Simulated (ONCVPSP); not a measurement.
Hardness and transferability of assorted potentials

Generated with ld1.x 7.5 (TM, RRKJ, ultrasoft, PAW), atompaw 4.2 or ONCVPSP 4.0.1. The cutoff is in Ry: for ld1.x and atompaw files where the sum of valence levels is converged to 10 mRy in a Bessel basis, for ONCV files where the hardest occupied wave has 1 mHa per electron of residual kinetic energy. The error is the largest all-electron minus pseudo excitation energy over each file’s own four to seven test configurations (ionisations up to +4, promotions, holes and added fractions of an electron), all of which were solved. The labels leave out finer settings (local radius, basis sizes, second energies), which also bear on the numbers. Spin-polarised tests are not counted. The rows are a selection from randomly drawn settings: files with unsolved tests, undetermined cutoffs or missed reference levels are left out.

```tsv
element	potential	cutoff (Ry)	largest error (meV)	bound ghosts
As	ONCV, LDA (Perdew-Wang 92), scalar-relativistic, rc 1.70/1.75 (sp), local smoothed, core correction yes, reference 4s2 4p3, qcut 3.6/4.9, projectors 2/2	59	-143	none
Tc	ONCV, PBEsol, scalar-relativistic, rc 2.00/1.40/2.05 (spd), local smoothed, core correction yes, reference 4s2 4p6 4d5 5s1, qcut 5.4/9/6, projectors 2/1/2	65	+299	none
Re	ONCV, BLYP, fully relativistic, rc 1.60/1.70/2.70 (spd), local smoothed, core correction no, reference 5s2 5p6 5d5 6s1.5, qcut 9.5/9.3/5.9, projectors 2/1/2	56	+97	none
Ir	ONCV, PBE, fully relativistic, rc 1.70/1.25/2.50 (spd), local smoothed, core correction yes, reference 5s2 5p6 5d7 6s1.5, qcut 6.3/7.4/6.5, projectors 2/1/2	54	+140	none
Ir	ONCV, PBE, scalar-relativistic, rc 1.45/1.65/2.25 (spd), local smoothed, core correction no, reference 5s2 5p6 5d7 6s2, qcut 8.2/9.5/5.6, projectors 2/1/2	63	-160	none
Pt	ONCV, LDA (Perdew-Zunger), scalar-relativistic, rc 1.60/1.55/1.65 (spd), local smoothed, core correction no, reference 5s2 5p6 5d9 6s0.5, qcut 7.2/9.2/5.8, projectors 2/2/2	55	-17	none
```

**Question.** Fill in the row for Bk: ONCV, PBE, scalar-relativistic, rc 2.55/2.80/2.15/1.45 (spdf), local smoothed, core correction yes, reference 5f9 6s2 6p6 7s1 7p1, qcut 4.9/6.3/4/13.1, projectors 3/2/1/2.

**Answer.** cutoff 121 Ry, largest error -10 meV, bound ghosts: none.

**Question.** Fill in the row for Ba: ONCV, LDA (Perdew-Wang 92), scalar-relativistic, rc 3.00/2.35/2.40 (spd), local smoothed, core correction no, reference 5s2 5p6 6s2, qcut 3.5/6.3/4.6, projectors 2/2/2.

**Answer.** cutoff 23 Ry, largest error +12 meV, bound ghosts: none.

**Question.** Fill in the row for P: ONCV, PBEsol, non-relativistic, rc 1.70/1.90/1.50 (spd), local d, core correction no, reference 3s2 3p2, qcut 3.2/3.5/7.4, projectors 3/1/0.

**Answer.** cutoff 112 Ry, largest error +50 meV, bound ghosts: none.

Cost: 9 timed runs behind this needed 2.7 to 6 s of wall time each (median 4.2 s), on one thread (processor not recorded).
